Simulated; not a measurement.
All-electron atom: the phosphorus ion P4+ in [He] 2s2 2p5.75 3s1 3p0.25 (fractional occupations, a model configuration). Calculated with a radial shooting solver on a logarithmic mesh with Libxc functionals: non-relativistic Kohn-Sham, XLYP, spin-polarised, spherical densities, point nucleus; open shells are filled with parallel spins first.

X-ray form factor f0, the Fourier transform of the density (f0(0) = 11):

| sin(theta)/lambda (1/angstrom) | f0 (electrons) |
|---|---|
| 0.05 | 10.893 |
| 0.1 | 10.591 |
| 0.15 | 10.145 |
| 0.2 | 9.618 |
| 0.25 | 9.063 |
| 0.3 | 8.517 |
| 0.4 | 7.497 |
| 0.5 | 6.569 |
| 0.6 | 5.705 |
| 0.8 | 4.196 |
| 1 | 3.080 |
| 1.25 | 2.213 |
| 1.5 | 1.745 |
| 2 | 1.332 |

Timing: the run behind this took 0.13 s of wall time on one thread of Intel Xeon Platinum 8488C. The host was shared, so the time is rough.
